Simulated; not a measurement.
Reactions of CH6AlAs (`C[AsH][AlH2]`).

Calculated with an electronic-structure code (gas phase, PBE0-D4/def2-TZVP geometries, no zero-point term in ΔE). CCSD(T)/CBS is the MP2 limit (def2-TZVPP, def2-QZVPP) plus CCSD(T) − MP2 in def2-TZVPP, frozen cores. This one scheme is used for every species, atoms too. No spin–orbit coupling; open shells (•) take unrestricted orbitals. Spin–orbit coupling would lower the free atoms: a little for Al, C. For As outer-core shells are correlated without core-valence functions, so the limit isn't a true one: a few kJ/mol of doubt a bond, and 10 to 20 or more in all where bonds break to atoms. Scalar relativity is left out up to krypton. Each species was taken in one conformer, which may not be the lowest.

```json
{"reaction": "`C[AsH][AlH2]` → Al• + As• + C• + 6 H•", "MP2/CBS(def2) (eV)": "27.17", "CCSD(T)/CBS(def2) (eV)": "27.38"}
{"reaction": "`C[AsH][AlH2]` + ethane → `CC[AsH]C` + `[AlH3]`", "MP2/CBS(def2) (eV)": "0.84", "CCSD(T)/CBS(def2) (eV)": "0.86"}
{"reaction": "`C[AsH][AlH2]` + CH₃NH₂ → `CN[AsH]C` + `[AlH3]`", "MP2/CBS(def2) (eV)": "0.83", "CCSD(T)/CBS(def2) (eV)": "0.84"}
{"reaction": "`C[AsH][AlH2]` + `C[SiH3]` → `C[AsH]C[SiH3]` + `[AlH3]`", "MP2/CBS(def2) (eV)": "0.81", "CCSD(T)/CBS(def2) (eV)": "0.83"}
{"reaction": "`C[AsH][AlH2]` + `N[SiH3]` → `C[AsH]N[SiH3]` + `[AlH3]`", "MP2/CBS(def2) (eV)": "0.75", "CCSD(T)/CBS(def2) (eV)": "0.75"}
{"reaction": "`C[AsH][AlH2]` + CH₄ → `C[AsH]C` + `[AlH3]`", "MP2/CBS(def2) (eV)": "0.92", "CCSD(T)/CBS(def2) (eV)": "0.91"}
{"reaction": "`C[AsH][AlH2]` + SiH₄ → `C[AsH][SiH3]` + `[AlH3]`", "MP2/CBS(def2) (eV)": "0.29", "CCSD(T)/CBS(def2) (eV)": "0.29"}
```

Largest T1 diagnostic: 0.018, for Al•.

Wall-clock times of runs on species here (4 to 13 atoms): PBE0-D4/def2-TZVPP single point (14 runs), 0.25 to 6 s each; CCSD(T)/def2-QZVPP single point (5 runs), 4.8 s to 4.8 min each; MP2/def2-QZVPP single point (8 runs), 4.9 to 35 s each; CCSD(T)/def2-TZVPP single point (14 runs), 0.55 s to 4.1 min each. They ran on 2 to 4 threads of various AMD EPYC, Arm Neoverse and Intel Xeon processors (where recorded). Some hosts were shared with other jobs. The program was a development build.
